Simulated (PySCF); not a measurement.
Compound: C6H6OP2.
Cartesian coordinates in Å at the GFN2-xTB level; atoms count from 1:
```
atom  x, y, z in Å
C1     2.7665    0.6751   -0.1305
C2     1.8348   -0.4718   -0.4075
O3     2.2190   -1.5435   -0.8321
C4     0.3965   -0.2786   -0.1513
P5    -0.4725   -1.7441   -0.5669
C6    -2.1148   -1.3138   -0.2003
C7    -2.6127   -0.1264    0.2985
C8    -1.8793    1.0013    0.6138
P9    -0.1706    1.2472    0.4737
H10    2.6973    0.9622    0.9173
H11    2.4843    1.5330   -0.7385
H12    3.7875    0.3831   -0.3622
H13   -2.8333   -2.1014   -0.3951
H14   -3.6843   -0.0708    0.4592
H15   -2.4228    1.8565    0.9999
```

Vertical excitations from PySCF (density fitting, frozen core in the response, grid level 2 and gas phase unless stated; continuum runs use non-equilibrium linear response for the excitations) on a GFN2-xTB geometry. Reference run:

```csv
settings,"S1, eV (f)","S2, eV (f)","S3, eV (f)","S4, eV (f)","S5, eV (f)","S6, eV (f)","T1, eV (Tamm–Dancoff)",mean α (au)
"CAM-B3LYP/def2-SVPD, full TDDFT, 8 singlets",3.34 (0.001),3.94 (0.000),3.96 (0.030),4.17 (0.015),4.49 (0.021),4.92 (0.005),2.78,120.4
```

**Question.** What do these settings give: KT2/def2-SVPD, full TDDFT, 3 singlets?

**Answer.** 
```
                             settings    S1, eV (f)    S2, eV (f)    S3, eV (f)  S4, eV (f)  S5, eV (f)  S6, eV (f)  T1, eV (Tamm–Dancoff)  mean α (au)
KT2/def2-SVPD, full TDDFT, 3 singlets  2.58 (0.000)  3.01 (0.001)  3.22 (0.000)           –           –           –                   2.26        126.0
```

S1 moves by -0.76 eV (KT2 has no exact exchange, CAM-B3LYP range-separated exact exchange). States are counted by energy in each run and needn't keep their character from row to row.

KT2 was designed for NMR shieldings or shifts; total energies of different functionals aren't comparable.

**Question.** Give the leading configurations of S1 (H = HOMO, L = LUMO) and the HOMO–LUMO gap of each run.

**Answer.** 
```
                                   settings  S1 configurations (weight)  S1 (eV)  orbital gap (eV)  S1 − gap (eV)
CAM-B3LYP/def2-SVPD, full TDDFT, 8 singlets        H→L 0.81, H−3→L 0.08     3.34              6.90          -3.56
      KT2/def2-SVPD, full TDDFT, 3 singlets                    H→L 0.99     2.58              2.48          +0.10
```

Where S1 or the frontier orbitals are degenerate, the weights hang on an arbitrary mixing within the set.

One conformer stands for the species.

Wall time of the runs with 15 atoms in the input: TDDFT CAM-B3LYP/def2-SVPD, 50 s on one thread of Arm Neoverse V2; TDDFT KT2/def2-SVPD, 63 s on one thread of AMD EPYC 7R43. The times give a sense of scale, and aren't a controlled comparison. The hosts were shared with other jobs.
